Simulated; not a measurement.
Reaction (cleavage of the P–Si bond): `[AlH2][PH][SiH]1C[SiH2]1` + `C[SiH2]N` → `C[SiH2]N[PH][AlH2]` + `C1[SiH2][SiH2]1`

Calculated with an electronic-structure code (gas phase, PBE0-D4/def2-TZVP geometries, no zero-point term in ΔE). CBS: MP2 limit from def2 TZ/QZ plus the TZ coupled-cluster correction, frozen cores. Each species was taken in one conformer, which may not be the lowest.

`[AlH2][PH][SiH]1C[SiH2]1`:

Cartesian coordinates in Å:
```
Al 0.223 1.523 -1.193
P -1.677 0.144 -1.932
Si -1.222 -0.199 0.163
C -0.177 -1.468 1.015
Si 1.064 -0.016 0.934
H -0.195 2.981 -0.728
H 1.506 1.165 -2.055
H -0.773 -0.895 -2.301
H -1.956 0.648 1.134
H -0.517 -1.787 1.997
H 0.129 -2.310 0.397
H 2.346 -0.436 0.322
H 1.250 0.648 2.246
```

`C[SiH2]N`:

```xyz
10

C    -0.182    0.243   -1.366
Si    0.591    0.132    0.335
N    -0.406   -0.498    1.588
H     0.532    0.655   -2.085
H    -1.062    0.891   -1.357
H    -0.491   -0.742   -1.724
H     1.001    1.500    0.754
H     1.788   -0.750    0.250
H    -1.155    0.051    1.974
H    -0.616   -1.482    1.632
```

`C[SiH2]N[PH][AlH2]`:

Cartesian coordinates in Å:
```
C -2.240 0.378 0.645
Si -1.136 1.083 -0.678
N 0.497 0.517 -0.519
P 0.888 -1.146 -0.581
Al 2.736 -1.466 0.781
H -3.268 0.725 0.512
H -1.899 0.677 1.639
H -2.244 -0.713 0.597
H -1.048 2.567 -0.578
H -1.700 0.729 -2.012
H 1.237 1.200 -0.508
H 1.550 -1.315 -1.834
H 3.066 -0.425 1.934
H 3.561 -2.811 0.602
```

`C1[SiH2][SiH2]1`:

Z-matrix (Å, degrees):
```
C
Si 1 1.897
Si 1 1.897 2 72.6
H 1 1.088 2 117.1 3 112.0
H 1 1.088 2 117.1 3 -112.1
H 2 1.482 1 116.2 3 -111.6
H 2 1.482 1 116.2 3 111.6
H 3 1.482 1 116.2 2 111.6
H 3 1.482 1 116.2 2 -111.6
```

```tsv
species	CCSD(T)/CBS(def2) energy (Eh)
`[AlH2][PH][SiH]1C[SiH2]1`	-1203.96391
`C[SiH2]N`	-386.08232
`C[SiH2]N[PH][AlH2]`	-970.22593
`C1[SiH2][SiH2]1`	-619.77066
```

(1) Work out ΔE.

Largest T1 diagnostic among the species: 0.015.

Results:

(1) ΔE = (-970.22593) + (-619.77066) − (-1203.96391) − (-386.08232) = 0.04964 Eh = +31.1 kcal/mol.

At CCSD(T), def2-SVP lies −4.0 kcal/mol from the extrapolated value and def2-TZVPP −0.6 kcal/mol. The D4 term adds +2.1 kcal/mol with B3LYP and +1.1 kcal/mol with PBE0; it sums over pairs of atoms, weighted by their polarisabilities, and B3LYP, whose exchange is more repulsive, gets the larger term. From r2SCAN to r2SCAN0 (25 % exact exchange), in def2-TZVPP and without D4, ΔE moves by −0.7 kcal/mol.

B3LYP here is the variant with VWN-RPA as its local correlation; programs differ in this.

Wall-clock times of runs on species here (9 to 14 atoms): CCSD(T)/def2-SVP single point (4 runs), 1.9 to 8.5 s each; PBE0-D4/def2-TZVPP single point (4 runs), 2.5 to 5.5 s each; PBE0-D4/def2-TZVP relaxation (4 runs), 18 to 70 s each; PBE0-D4/def2-TZVP vibrational analysis (4 runs), 73 s to 4.7 min each; CCSD(T)/def2-TZVPP single point (4 runs), 31 s to 17 min each. They ran on 2 to 4 threads of various AMD EPYC and Arm Neoverse processors (where recorded). Some hosts were shared, and the program was a development build.
